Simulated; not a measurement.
All-electron atom: Ta III in [Xe] 4f14 5d3. All-electron calculation, Dirac Kohn-Sham, BLYP, spin-unpolarised, spherical densities, finite nucleus; open shells fill j = l - 1/2 first; Fermi nuclear charge, rms radius 5.3507 fm. Program: a radial shooting solver on a logarithmic mesh with Libxc functionals.

Radial electron density D(r) = 4 pi r^2 rho(r):

r (bohr),D(r) (e/bohr)
0.001071,8.214
0.001237,10.24
0.001441,12.86
0.001664,15.88
0.001921,19.52
0.002219,23.85
0.002583,29.25
0.002983,35.20
0.003445,41.99
0.004011,50.00
0.004632,58.28
0.00535,67.00
0.006228,76.31
0.007192,84.74
0.008306,92.21
0.009593,98.13
0.01117,102.0
0.0129,103.2
0.0149,101.9
0.01734,98.44
0.02003,94.50
0.02313,91.65
0.02692,91.83
0.03109,96.40
0.03591,105.3
0.04147,116.7
0.04828,127.6
0.05576,132.9
0.06439,130.5
0.07497,120.7
0.08658,109.5
0.09999,103.0
0.1164,105.6
0.1344,114.6
0.1552,121.4
0.1793,117.2
0.2087,99.10
0.2411,77.42
0.2784,63.32
0.3241,62.59
0.3743,69.60
0.4323,73.22
0.5032,66.54
0.5812,52.58
0.6712,37.77
0.7751,26.82
0.9024,20.06
1.042,16.23
1.204,12.97
1.401,9.480
1.618,6.404
1.869,3.971
2.176,2.237
2.512,1.242
2.902,0.6620
3.351,0.3304
3.901,0.1408
4.505,0.05319
5.203,0.01627
6.057,0.003549
6.996,0.0006228

D(r) has 4 maxima, at r = 0.0128, 0.0576, 0.160, 0.425 bohr, and minima at 0.0249, 0.104, 0.302 bohr, inside which lie 2.02, 11.16, 29.85 electrons.

Cost: the calculation behind this took 0.16 s of wall time on one thread of Arm Neoverse V2. The host was shared with other jobs.
